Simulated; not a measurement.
Results at the PBE0-D4/def2-TZVP geometry: zero-point energy (PBE0-D4/def2-TZVP) 163.0 kJ/mol; size of the dipole moment (ωB97M-V/def2-TZVPP) 0.55 D; ideal-gas entropy at 298 K and 1 bar (rigid rotor, harmonic PBE0-D4/def2-TZVP) 359 J/(mol·K).

Each molecule was computed in one conformer, which needn't be the lowest.

Problem. Which molecule gave them?
A. `C#CC(F)(F)F`
B. `C=C[SiH](O)I`
C. `N#C[S][GeH3]`
D. `O/C([SiH3])=C\I`

Solution. D. The others give `C#CC(F)(F)F`: 88.4, 2.30, 301; `N#C[S][GeH3]`: 88.0, 4.37, 331; `C=C[SiH](O)I`: 175.1, 1.97, 369.

Wall-clock times of runs on species here: PBE0-D4/def2-TZVP vibrational analysis (4 runs), 51 s to 3.4 min each. They ran on 2 to 4 threads of various AMD EPYC and Arm Neoverse processors. Shared hosts; development build.
